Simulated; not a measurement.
The nuclear charge of neutral meitnerium is varied continuously with 109 electrons held in [Rn] 5f14 6d7 7s2 (a fixed model configuration). Calculated with a radial shooting solver on a logarithmic mesh with Libxc functionals: scalar-relativistic Kohn-Sham, r2SCAN, spin-polarised, spherical densities, finite nucleus; open shells are filled with parallel spins first (spin-orbit coupling, left out, can overturn this in heavy ions); meta-GGA in the generalised Kohn-Sham scheme; Fermi nuclear charge, rms radius 6.02 fm (estimated from 0.836 A^(1/3) + 0.57 fm). By the Hellmann-Feynman theorem dE/dZ = E(electron-nucleus)/Z, the electronic potential at the nucleus (averaged over a nucleus of fixed radius). The scalar-relativistic energy here is not variational (the density holds large components alone), so the two differ by a part that grows with Z.

Z	E (hartree)	E(electron-nucleus)/Z (hartree)	HOMO	e(HOMO) (eV)	<r> HOMO (bohr)
108.75	-43326.7066	-1050.35	6d	-2.574	2.102
109	-43594.9311	-1055.19	6d	-4.836	2.025
109.25	-43864.4194	-1060.05	6d	-7.255	1.961
109.5	-44135.1774	-1064.94	6d	-9.814	1.907
109.75	-44407.2114	-1069.84	6d	-12.503	1.859
110	-44680.5278	-1074.77	6d	-15.312	1.816

The central difference of E at Z = 109 is -1075.426 hartree, to compare with the third column; the second derivative is -20.2 hartree.

Run times: 6 timed runs behind this needed 0.35 to 0.39 s of wall time each (median 0.36 s), on one thread (processor not recorded).
